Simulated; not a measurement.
Gas-phase electronic energies from the program, PBE0-D4/def2-TZVP geometries. CCSD(T)/CBS is the MP2 limit (def2-TZVPP, def2-QZVPP) plus CCSD(T) − MP2 in def2-TZVPP, frozen cores. This one scheme is used for every species. DFT in def2-TZVPP. One conformer a species, not always the lowest.

`C#C[SiH2]CN` + CH₃OH → `C#COC` + `NC[SiH3]`  (substitution at a C–Si bond)

| level | ΔE (kcal/mol) |
| --- | --- |
| PBE0-D4 | 26.4 |
| SCS-MP2/def2-TZVPP | 30.1 |
| MP2/def2-QZVPP | 31.6 |
| MP2/CBS(def2) | 32.0 |

Problem. What does CCSD(T)/CBS give? (An estimate is asked.)

Solution. The program gave: +30.7 kcal/mol. The listed levels differ from it by -4.3, -0.6, 0.9, 1.3 kcal/mol.

Largest T1 diagnostic among the species: 0.012.

In def2-TZVPP, CCSD(T) changes the Hartree–Fock value by +2.4 kcal/mol (the triples alone add +0.1 kcal/mol) and MP2 changes it by +3.7 kcal/mol. From PBE to PBE0 (25 % exact exchange), in def2-TZVPP and without D4, ΔE moves by +1.1 kcal/mol.

CCSD(T)/CBS has its own doubt, a few kJ/mol and more with outer-core shells, so smaller differences from it don't rank the levels.

Wall-clock times of runs on species here: CCSD(T)/def2-QZVPP single point (2 runs), 71 to 87 s each. They ran on 2 threads (processor not recorded), plus one NVIDIA H100 GPU for one of the runs. Some shared GPUs; development build.
